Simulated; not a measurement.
Ra35+, 53 electrons, occupied as [Kr] 4d10 4f7.

Calculated with a radial shooting solver on a logarithmic mesh with Libxc functionals: non-relativistic Kohn-Sham, LDA (Slater exchange, Perdew-Wang correlation), spin-unpolarised, spherical densities, point nucleus; relativity is left out, which matters for an element this heavy.

Energy parts (Ry):
total: -44876.7584
kinetic: 44866.8661
electron-nucleus: -101505.1266
Hartree: 12450.5369
exchange-correlation: -689.0348

Orbitals (lengths in bohr, moments of r in powers of bohr; r(90%) holds 90 % of the orbital's charge):
orbital  occ.  eigenvalue (Ry)      <r^2>  r(90%)
1s          2        -6817.780  0.0003951  0.0306
2s          2        -1246.172   0.006087   0.110
2p          6        -1207.054   0.004473  0.0980
3s          2        -375.6052    0.03664   0.261
3p          6        -356.7857    0.03347   0.253
3d         10        -321.6258    0.02542   0.227
4s          2        -151.5303     0.1548   0.526
4p          6        -142.9410     0.1539   0.528
4d         10        -127.1224     0.1490   0.528
4f          7        -106.0369     0.1299   0.508

The highest occupied level is 4f at -1442.7 eV. For comparison, the ionisation energy in NIST's Atomic Spectra Database is 1460 eV (theoretical). In exact Kohn-Sham theory the highest level is minus the ionisation energy, but local and semilocal functionals leave it too shallow, through self-interaction and a potential that decays too fast; potentials with the right tail come closer. Virial ratio -V/T = 2.00022.

Beside tabulated values, note that spin-unpolarised runs miss the spin-polarisation part of the exchange energy of open shells.

Run time: the run behind this needed 0.08 s (wall time) on one thread (processor not recorded).
